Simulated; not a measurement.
Reaction (formal exchange of groups at a Ge–N bond): `S=C=[N][GeH3]` + `CN[SiH3]` → `[SiH3][NH][GeH3]` + `CN=C=S`

Calculated with an electronic-structure code (gas phase, PBE0-D4/def2-TZVP geometries, no zero-point term in ΔE). CCSD(T)/CBS adds triple-zeta CCSD(T) − MP2 to the extrapolated MP2 energy (def2 sets, frozen cores). This one scheme is used for every species. DFT in def2-TZVPP. B3LYP here is the variant with VWN-RPA as its local correlation; programs differ in this. For Ge outer-core shells are correlated without core-valence functions, which leaves a few kJ/mol of doubt a bond. Scalar relativity is left out up to krypton.

| species | B3LYP-D4 energy (Eh) |
| --- | --- |
| `S=C=[N][GeH3]` | -2569.98814 |
| `CN[SiH3]` | -386.65594 |
| `[SiH3][NH][GeH3]` | -2425.59599 |
| `CN=C=S` | -531.04172 |

Q: Work out ΔE.

A: ΔE = (-2425.59599) + (-531.04172) − (-2569.98814) − (-386.65594) = 0.00637 Eh = +4.0 kcal/mol. CCSD(T)/CBS gives +4.2 kcal/mol.

Largest T1 diagnostic among the species: 0.016.

In def2-TZVPP, CCSD(T) changes the Hartree–Fock value by −1.9 kcal/mol (the triples alone add −0.2 kcal/mol) and MP2 changes it by −2.3 kcal/mol. Leaving LDA and LC-ωPBE aside and taking each functional with its dispersion term where it has one, the values, not all of them listed here, spread over 1.6 kcal/mol, from PBE-D4 to BHLYP-D4. LDA lies −1.3 kcal/mol from PBE without D4.

Wall-clock times of runs on species here (7 to 10 atoms): PBE-D4/def2-TZVPP single point (4 runs), 2 to 4.6 s each; PBE0-D4/def2-TZVP vibrational analysis (4 runs), 75 s to 2.8 min each. They ran on 2 threads of AMD EPYC 7R13 (where recorded). Some hosts were shared with other jobs. The program was a development build.
